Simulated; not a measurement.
Reactions of GaGeH$_{7}$Si (`[SiH3][GeH2][GaH2]`).

Gas-phase electronic energies from the program, PBE0-D4/def2-TZVP geometries. CBS: MP2 limit from def2 TZ/QZ plus the TZ coupled-cluster correction, frozen cores. This one scheme is used for every species, atoms too. DFT in def2-TZVPP. B3LYP here is the variant with VWN-RPA as its local correlation; programs differ in this. Open shells (•) are unrestricted, without spin–orbit coupling. Spin–orbit coupling would lower the free atoms: a little for Si; clearly for Ga, Ge. For Ga, Ge outer-core shells are correlated without core-valence functions, so the limit isn't a true one: a few kJ/mol of doubt a bond, and 10 to 20 or more in all where bonds break to atoms. Scalar relativity is left out up to krypton. Each species was taken in one conformer, which may not be the lowest. Close contacts that the SMILES don't draw, and that count in the energies: O···Ga 2.33 Å in `C[B]([GaH2])CO`.

```
                                                                         reaction  B3LYP-D4 (eV)
`[SiH3][GeH2][GaH2]` + `O[SiH2][SiH2]O` → `O[SiH2][SiH2]O[SiH3]` + `[GaH2][GeH3]`          -0.83
                `[SiH3][GeH2][GaH2]` + `CBCO` → `C[B]([GaH2])CO` + `[SiH3][GeH3]`           0.45
                                `[SiH3][GeH2][GaH2]` + H₂ → `[GaH2][GeH3]` + SiH₄           0.04
                                 `[SiH3][GeH2][GaH2]` → `[SiH3][GaH2]` + `[GeH2]`           2.09
                      `[SiH3][GeH2][GaH2]` + NH₃ → `[NH2][GaH2]` + `[SiH3][GeH3]`          -0.08
                                    `[SiH3][GeH2][GaH2]` → Ga• + Ge• + 7 H• + Si•          26.15
                   `[SiH3][GeH2][GaH2]` + CH₃NH₂ → `C[NH][GaH2]` + `[SiH3][GeH3]`          -0.12
                     `[SiH3][GeH2][GaH2]` + CH₃OH → `C[O][GaH2]` + `[SiH3][GeH3]`          -0.26
                            `[SiH3][GeH2][GaH2]` + H–F → `[F][GeH2][GaH2]` + SiH₄          -0.33
                        `[SiH3][GeH2][GaH2]` + H–F → `[F][GeH2][SiH3]` + `[GaH3]`          -0.07
```

Question: Give the CCSD(T)/CBS values in the same order. (Best estimate.)

Answer: The calculation gave: -0.78, 0.39, 0.08, 2.26, -0.11, 26.51, -0.15, -0.24, -0.17, 0.07 eV.

Largest T1 diagnostic: 0.015, for `C[O][GaH2]`.

Wall times of runs on species here (2 to 13 atoms): PBE0-D4/def2-TZVPP single point (21 runs), 0.05 to 5 s each on 2 to 4 threads, plus one NVIDIA H100 GPU for one of the runs; B3LYP-D4/def2-TZVPP single point (21 runs), 0.1 to 9 s each on 2 to 4 threads, plus one NVIDIA H100 GPU for one of the runs; CCSD(T)/def2-TZVPP single point (21 runs), 0.1 s to 6 min each on 2 to 4 threads, plus one NVIDIA H100 GPU for 4 of the runs; PBE0-D4/def2-TZVP vibrational analysis (21 runs), 0.15 s to 4 min each on 2 to 4 threads, plus one NVIDIA H100 GPU for 2 of the runs. They ran on various AMD EPYC and Arm Neoverse processors (where recorded). Some hosts and some GPUs were shared with other jobs. The program was a development build.
